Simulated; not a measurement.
`COB(F)[CH2][AlH2]` + HCl → `COB(F)Cl` + `[CH3][AlH2]`  (ligand exchange at a B–C bond)

Isolated molecules relaxed with PBE0-D4/def2-TZVP; ΔE leaves out vibrations. CCSD(T)/CBS is the MP2 limit (def2-TZVPP, def2-QZVPP) plus CCSD(T) − MP2 in def2-TZVPP, frozen cores. This one scheme is used for every species. Functionals use def2-TZVPP. Each species was taken in one conformer, which may not be the lowest.

```csv
level,ΔE (kJ/mol)
PBE0,-59.2
MP2/CBS(def2),-57.0
```

Task: What does CCSD(T)/CBS give? (Estimate.)

Result: Computed: -53.4 kJ/mol. The listed levels differ from it by -5.8, -3.6 kJ/mol.

Largest T1 diagnostic among the species: 0.012.

The D4 term adds +5.6 kJ/mol with B3LYP and +3.5 kJ/mol with PBE0; it sums over pairs of atoms, weighted by their polarisabilities, and B3LYP, whose exchange is more repulsive, gets the larger term. In def2-TZVPP, CCSD(T) changes the Hartree–Fock value by +13.0 kJ/mol (the triples alone add +0.5 kJ/mol) and MP2 changes it by +9.4 kJ/mol.

B3LYP here is the variant with VWN-RPA as its local correlation; programs differ in this.

CCSD(T)/CBS has its own doubt, a few kJ/mol and more with outer-core shells, so smaller differences from it don't rank the levels.

Wall-clock times of runs on species here (2 to 13 atoms): PBE0-D4/def2-TZVPP single point (4 runs), 0.2 to 4.4 s each on 2 to 4 threads; CCSD(T)/def2-QZVPP single point (2 runs), 0.95 s to 6.2 min each on 2 threads. The processor was Arm Neoverse V1 (where recorded). Some hosts were shared, so the times are rough. The program was a development build.
